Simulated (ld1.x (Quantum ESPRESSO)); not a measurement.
## Building the RRKJ potential for Po (Z = 84) (PBE, scalar-relativistic).

```
Element                 : polonium
Generator               : ld1.x (Quantum ESPRESSO) 7.5
Type                    : norm-conserving RRKJ (Kleinman–Bylander form)
Functional              : PBE
Relativity              : scalar-relativistic
Frozen core             : [Xe] 4f14 5d10
Valence charge          : 6
Reference configuration : 6s2 6p3 (charge +1)
Partial waves           : 6s (bound): rc 1.35 bohr; 6p (bound): rc 1.80 bohr; 6d channel at 0.5 Ry: rc 1.50 bohr
Local potential         : the d channel
Core correction         : Bessel-smoothed model core, default radius (core density twice the valence density)
```

All-electron outer shells of the reference configuration (PBE, scalar-relativistic, ld1.x):

```csv
shell,level (eV),outermost node (bohr),outermost maximum (bohr)
6s,-24.98,0.96,1.77
6p,-12.97,1.10,2.24
```

Question: Does this generation succeed?

Answer: No. ld1.x (Quantum ESPRESSO) 7.5 stopped with "compute_chi: n is too large": the Bessel-function wave could not be built (negative determinant in compute_phi), and the routine for χ then failed on it.

Run time: the calculation behind this lasted 0.16 s of wall time on one thread (processor not recorded).
